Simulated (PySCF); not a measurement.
Ga(H)2(F)(AsH3) (AsFGaH5), SMILES [AsH3].[F][GaH2] (of its parts, which are bonded in the computed structure), neutral, multiplicity 1.

Geometry optimised at B3LYP-D3(BJ)/def2-SVP. The structure was generated by enumeration; whether it is a known compound was not checked.

All values below come from B3LYP-D3(BJ)/def2-SVP run with PySCF.

Frequencies are harmonic and unscaled.

```tsv
mode	ν (cm⁻¹)	IR (km/mol)	Raman (Å⁴/amu)	depolarisation	moving atoms (share of kinetic energy)
1	70	9.9	0.3	0.73	F 71 %, As 13 %, H 12 %
2	95	0.2	0.0	–	H 93 %
3	121	19.7	0.5	0.13	Ga 52 %, As 42 %
4	209	0.1	0.4	0.75	H 98 %
5	294	0.7	2.7	0.74	H 83 %
6	418	1.8	12.1	0.75	H 95 %
7	524	58.9	12.6	0.75	H 89 %
8	635	199.2	8.1	0.14	F 43 %, H 42 %, Ga 15 %
9	654	198.5	3.9	0.74	H 56 %, F 34 %, Ga 9 %
10	736	95.5	16.7	0.75	H 96 %
11	919	61.2	18.5	0.69	H 96 %
12	1013	10.6	41.4	0.75	H 99 %
13	1014	9.3	37.6	0.75	H 99 %
14	1968	61.0	258.5	0.10	H 100 %
15	1970	237.4	64.1	0.75	H 98 %
16	2231	89.1	332.1	0.12	H 99 %
17	2263	41.7	185.4	0.36	H 99 %
18	2274	43.3	151.0	0.75	H 99 %
```
